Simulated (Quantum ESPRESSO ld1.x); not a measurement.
Results of a calculation; reference values are marked as such.
Problem. The aim is neutral lawrencium in [Rn] 5f14 7s2 7p1. This ld1.x (Quantum ESPRESSO 7.5) run was made with `OMP_NUM_THREADS=1 ld1.x < ld1.in > ld1.out`. Can the result be used? Name any fault.

```
 &input
    zed=103.0,
    iswitch=1,
    rel=0,
    dft='PW',
    config='[Rn] 5f14 7s2 7p1',
    tr2=1e-3,
    prefix='ld1',
    max_out_wfc=37,
    file_charge='ld1.rho',
 /
```

Output (excerpt):

```
     Program LD1 v.7.5 starts

     --------------------------- All-electron run ----------------------------

     atomic number is103.00
     dft =PW   lsd =0 sic =0 latt =0  beta=0.20 tr2=1.0E-03
     Exchange-correlation= PW
                           (   1   4   0   0   0   0   0)
     mesh =2031 r(mesh) = 100.01008 a.u. xmin = -7.00 dx = 0.00800
     1 Ry =  13.60569312 eV

     n l     nl                  e(Ry)          e(Ha)          e(eV)
     1 0     1S 1( 2.00)     -9330.2685     -4665.1343   -126944.7702
     2 0     2S 1( 2.00)     -1655.6030      -827.8015    -22525.6269
     2 1     2P 1( 6.00)     -1608.3124      -804.1562    -21882.2049
     3 0     3S 1( 2.00)      -432.5426      -216.2713     -5885.0423
     3 1     3P 1( 6.00)      -408.7280      -204.3640     -5561.0275
     4 0     4S 1( 2.00)      -115.2974       -57.6487     -1568.7009
     4 1     4P 1( 6.00)      -103.8483       -51.9241     -1412.9279
     3 2     3D 1(10.00)      -364.0758      -182.0379     -4953.5041
     5 0     5S 1( 2.00)       -25.4680       -12.7340      -346.5102
     5 1     5P 1( 6.00)       -20.7105       -10.3553      -281.7809
     4 2     4D 1(10.00)       -82.3347       -41.1674     -1120.2211
     6 0     6S 1( 2.00)        -3.5727        -1.7864       -48.6094
     5 2     5D 1(10.00)       -12.1990        -6.0995      -165.9753
     4 3     4F 1(14.00)       -52.1385       -26.0692      -709.3802
     6 1     6P 1( 6.00)        -2.2521        -1.1260       -30.6412
     5 3     5F 1(14.00)        -1.9536        -0.9768       -26.5799
     7 0     7S 1( 2.00)        -0.3854        -0.1927        -5.2432
     7 1     7P 1( 1.00)        -0.1770        -0.0885        -2.4082

     final scf error:  7.7E-04 reached in   6 iterations

     Etot =  -67101.809462 Ry,  -33550.904731 Ha, -912966.627538 eV

     Ekin =   67084.630361 Ry,   33542.315180 Ha,  912732.893959 eV
     Encl = -159265.427974 Ry,  -79632.713987 Ha,-2166916.538122 eV
     Eh   =   26105.562659 Ry,   13052.781329 Ha,  355184.274337 eV
     Exc  =   -1026.574507 Ry,    -513.287254 Ha,  -13967.257711 eV
```

Solution. No (inaccurate). The line at issue: tr2=1e-3. The cycle stops early, after 6 iterations, and the energy is off by +0.5395 hartree against the sound run. The sound input gives -33551.4443 hartree.

Run times: of two timed runs behind this (1 unconverged or failed), the shorter lasted 1.5 s of wall time and the longer 1.6 s, on one thread of Intel Xeon at 2.6 GHz. The hosts were shared with other jobs, which can slow a run.
